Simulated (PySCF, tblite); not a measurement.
Isomers of C8H4F2O2, one GFN2-xTB conformer each. Single-point energies are computed at PBE0/pcSseg-1 (PySCF, gas phase, no added dispersion term), electronic only.

Task: Rank them by PBE0/pcSseg-1 energy, lowest first (kcal/mol).
A. `[O:1]=[C:2]([F:3])[c:4]1[cH:5][cH:6][c:7]([C:8](=[O:9])[F:10])[cH:11][cH:12]1` with O1–C2–C4–C5 180°, C6–C7–C8–O9 0°
B. `[O:1]=[C:2]([F:3])[c:4]1[cH:5][cH:6][cH:7][cH:8][c:9]1[C:10](=[O:11])[F:12]` with O1–C2–C4–C5 34°, C8–C9–C10–O11 34° (1,2-benzenedicarbonyl difluoride)
C. `[O:1]=[C:2]([F:3])[c:4]1[cH:5][cH:6][cH:7][c:8]([C:9](=[O:10])[F:11])[cH:12]1` with O1–C2–C4–C5 0°, C7–C8–C9–O10 0°

Result: C (0.0), A (0.6), B (8.4).

Neighbours under 2.5 kcal/mol apart (O=C(F)c1cccc(C(=O)F)c1 and O=C(F)c1ccc(C(=O)F)cc1) can change places with a better method, another conformer or zero-point energy. GFN2-xTB itself gives, in the same order: 0.0, 0.1, 4.9. Both levels put the same isomer lowest; measured from each level's own lowest isomer, the values differ by up to 3.5 kcal/mol (O=C(F)c1ccccc1C(=O)F: 4.9 against 8.4).

Task: Which frontier levels, dipoles and rotational constants go with these structures?

Result: 
```tsv
SMILES	HOMO (eV, PBE0/pcSseg-1)	LUMO (eV)	dipole (D)	A, B, C (MHz)
O=C(F)c1cccc(C(=O)F)c1	-8.77	-2.75	2.81	1775, 592.8, 444.4
O=C(F)c1ccc(C(=O)F)cc1	-8.69	-3.15	0.00	2912, 451.5, 390.9
O=C(F)c1ccccc1C(=O)F	-8.62	-2.69	5.56	1200, 1027, 600.2
```

Task: What happens when harmonic zero-point energies from GFN2-xTB frequencies are added?

Result: 
```tsv
SMILES	ZPE (kcal/mol)	electronic (kcal/mol)	with ZPE (kcal/mol)
O=C(F)c1cccc(C(=O)F)c1	62.8	0.0	0.0
O=C(F)c1ccc(C(=O)F)cc1	62.8	0.6	0.6
O=C(F)c1ccccc1C(=O)F	62.7	8.4	8.3
```

The zero-point energies span 0.1 kcal/mol. The order is unchanged.

Task: As an exercise, what shares would exp(−E/RT) give at 298.15 K from these electronic energies alone (no entropy, no degeneracies)?

Result: RT = 0.592 kcal/mol: O=C(F)c1cccc(C(=O)F)c1 73.3 %, O=C(F)c1ccc(C(=O)F)cc1 26.7 %, O=C(F)c1ccccc1C(=O)F under 0.1 %.

Wall times with 16 atoms in the input, where recorded: PBE0/pcSseg-1 NMR shielding in PySCF (3 runs), 39 s to 3.2 min each. They ran on one thread of Arm Neoverse V2 (where recorded). The times give a sense of scale. Some hosts were shared, so the times are rough.
